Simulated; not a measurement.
Reactions of H5NSeSi (`N[SiH2][SeH]`).

Isolated molecules relaxed with PBE0-D4/def2-TZVP; ΔE leaves out vibrations. CCSD(T)/CBS adds triple-zeta CCSD(T) − MP2 to the extrapolated MP2 energy (def2 sets, frozen cores). This one scheme is used for every species, atoms too. Open shells (•) are unrestricted, without spin–orbit coupling. Spin–orbit coupling would lower the free atoms: a little for Si; clearly for Se. Bonds to Se are less sure, by a few kJ/mol each and by 10 to 20 or more in all where they break to atoms, as the def2 sets lack core-valence functions. Scalar relativity is left out up to krypton. Each species was taken in one conformer, which may not be the lowest.

Problem. Order these by ΔE at CCSD(T)/CBS, lowest first. (Best estimate.)
A. `N[SiH2][SeH]` → `[SeH]`• + `N[SiH2]`•
B. `N[SiH2][SeH]` + `P[SeH]` → `P[Se][SiH2][SeH]` + NH₃
C. `N[SiH2][SeH]` + `SS` → `N[SiH2]SS` + H₂Se
D. `N[SiH2][SeH]` → 5 H• + N• + Se• + Si•
E. `N[SiH2][SeH]` + H₂ → `[SiH3][SeH]` + NH₃
F. `N[SiH2][SeH]` + `CSC` → `CSC[SeH]` + `N[SiH3]`
G. `N[SiH2][SeH]` + CH₃OH → `CO[SiH2][SeH]` + NH₃
H. `N[SiH2][SeH]` → H₂Se + `N[SiH]`

Solution. G (-0.41 eV), B (-0.17 eV), C (-0.01 eV), E (+0.37 eV), F (+1.20 eV), H (+2.36 eV), A (+3.75 eV), D (+25.53 eV).

Largest T1 diagnostic: 0.015, for `N[SiH2]`•.

Wall times of runs on species here (2 to 10 atoms): PBE0-D4/def2-TZVP relaxation (17 runs), 0.15 s to 3.4 min each; PBE0-D4/def2-TZVP vibrational analysis (16 runs), 0.15 s to 7.7 min each. They ran on 2 to 4 threads of various AMD EPYC, Arm Neoverse and Intel Xeon processors (where recorded). Some hosts were shared, and the program was a development build.
